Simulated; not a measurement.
Reaction (ligand exchange at a Ge–C bond): `[SiH3][GeH2][CH2]S` + H₂S → `[SiH3][GeH2][SH]` + CH₃SH

Gas-phase electronic energies from the program, PBE0-D4/def2-TZVP geometries. CCSD(T)/CBS is the MP2 limit (def2-TZVPP, def2-QZVPP) plus CCSD(T) − MP2 in def2-TZVPP, frozen cores. This one scheme is used for every species. Functionals use def2-TZVPP. HSE06 is defined as in plane-wave codes. For Ge outer-core shells are correlated without core-valence functions, which leaves a few kJ/mol of doubt a bond. Scalar relativity is left out up to krypton. One conformer a species, not always the lowest.

`[SiH3][GeH2][CH2]S`:

```xyz
12

Si    0.600   -0.353   -1.826
Ge   -0.584    0.838   -0.138
C     0.131    0.303    1.617
S     0.171   -1.495    1.799
H     2.044   -0.390   -1.473
H     0.447    0.338   -3.135
H     0.090   -1.740   -1.960
H    -2.082    0.470   -0.154
H    -0.469    2.368   -0.312
H    -0.413    0.770    2.439
H     1.173    0.623    1.681
H    -1.108   -1.734    1.463
```

H₂S:

Z-matrix (Å, degrees):
```
S
H 1 1.341
H 1 1.341 2 92.3
```

`[SiH3][GeH2][SH]`:

```xyz
9

Si    1.460    0.044    0.640
Ge   -0.626    0.383   -0.453
S    -1.797   -1.491   -0.141
H     1.232   -0.216    2.084
H     2.296    1.264    0.485
H     2.161   -1.114    0.030
H    -0.451    0.629   -1.964
H    -1.401    1.574    0.143
H    -2.875   -1.072   -0.823
```

CH₃SH:

Cartesian coordinates in Å:
```
C -0.181 -0.367 0.272
S 0.979 0.958 -0.128
H -1.192 0.014 0.407
H 0.158 -0.793 1.216
H -0.171 -1.150 -0.486
H 0.406 1.338 -1.280
```

```
             level  ΔE (kJ/mol)  difference from CCSD(T)/CBS
         r2SCAN-D4        -62.5                         -7.1
           PBE0-D4        -61.9                         -6.5
      CAM-B3LYP-D4        -60.1                         -4.7
            r2SCAN        -63.9                         -8.5
             HSE06        -66.2                        -10.8
           LC-ωPBE        -61.9                         -6.5
       HF/def2-SVP        -70.5                        -15.1
  CCSD(T)/def2-SVP        -52.2                          3.2
CCSD(T)/def2-TZVPP        -54.6                          0.8
SCS-MP2/def2-QZVPP        -58.2                         -2.8
       CCSD(T)/CBS        -55.4                            0
```

Largest T1 diagnostic among the species: 0.012.

The D4 term adds +7.0 kJ/mol with B3LYP and +4.1 kJ/mol with PBE0; it sums over pairs of atoms, weighted by their polarisabilities, and B3LYP, whose exchange is more repulsive, gets the larger term. In def2-TZVPP, CCSD(T) changes the Hartree–Fock value by +20.8 kJ/mol (the triples alone add +2.0 kJ/mol) and MP2 changes it by +20.7 kJ/mol. Leaving LDA and LC-ωPBE aside and taking each functional with its dispersion term where it has one, the values, not all of them listed here, spread over 5.2 kJ/mol, from BHLYP-D4 to ωB97M-V. LDA lies +11.3 kJ/mol from PBE without D4.

B3LYP here is the variant with VWN-RPA as its local correlation; programs differ in this.

CCSD(T)/CBS has its own doubt, a few kJ/mol and more with outer-core shells, so smaller differences from it don't rank the levels.

Wall times of runs on species here (3 to 12 atoms): PBE0-D4/def2-TZVPP single point (4 runs), 0.25 to 4.4 s each; B3LYP-D4/def2-TZVPP single point (4 runs), 0.25 to 7 s each; LC-wPBE/def2-TZVPP single point (3 runs), 0.4 to 4.4 s each; wB97M-V/def2-TZVPP single point (4 runs), 0.7 to 16 s each; PBE0-D4/def2-TZVP relaxation (4 runs), 0.6 to 30 s each; PBE0-D4/def2-TZVP vibrational analysis (4 runs), 2.9 s to 4.1 min each. They ran on 2 to 4 threads of various Arm Neoverse and Intel Xeon processors (where recorded). Some hosts were shared with other jobs. The program was a development build.
